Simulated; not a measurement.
Results of a calculation; reference values are marked as such.
Question: These are the eigenvalues of the occupied orbitals of an atom or ion with whole-number occupations (Ry). Level of theory: non-relativistic Kohn-Sham, exchange-only LDA, spin-polarised, spherical densities, point nucleus (a radial shooting solver on a logarithmic mesh with Libxc functionals).

| orbital | eigenvalue |
|---|---|
| 1s up | -6102.365 |
| 1s down | -6102.361 |
| 2s up | -1034.982 |
| 2s down | -1034.980 |
| 2p up | -997.9703 |
| 2p down | -997.9678 |
| 3s up | -250.0217 |
| 3s down | -250.0196 |
| 3p up | -232.2499 |
| 3p down | -232.2474 |
| 3d up | -198.9626 |
| 3d down | -198.9604 |
| 4s up | -57.31419 |
| 4s down | -57.31019 |
| 4p up | -49.43203 |
| 4p down | -49.42780 |
| 4d up | -34.81655 |
| 4d down | -34.81216 |
| 4f up | -14.88446 |
| 4f down | -14.87981 |
| 5s up | -10.54714 |
| 5s down | -10.53516 |
| 5p up | -7.80533 |
| 5p down | -7.79095 |
| 5d up | -3.27822 |
| 5d down | -3.24656 |
| 6s up | -1.52892 |
| 6s down | -1.35332 |
| 6p up | -0.95288 |

Which element is it, and in what charge state? The configuration may be excited. Open shells, if any, are filled with parallel spins first.

Answer: Z = 84, polonium, charge +1: Po+ in [Hg] 6p3. The list shows which subshells hold electrons but not how many an open one holds; the 1s level, -3051.2 hartree, gives Z - s = 78.1 by -(Z - s)^2/2, which with screening narrows Z to a few neighbours, and the depths of the outer levels then fix element, charge and occupations together.

Cost: the run behind this took 0.43 s on one thread (processor not recorded).
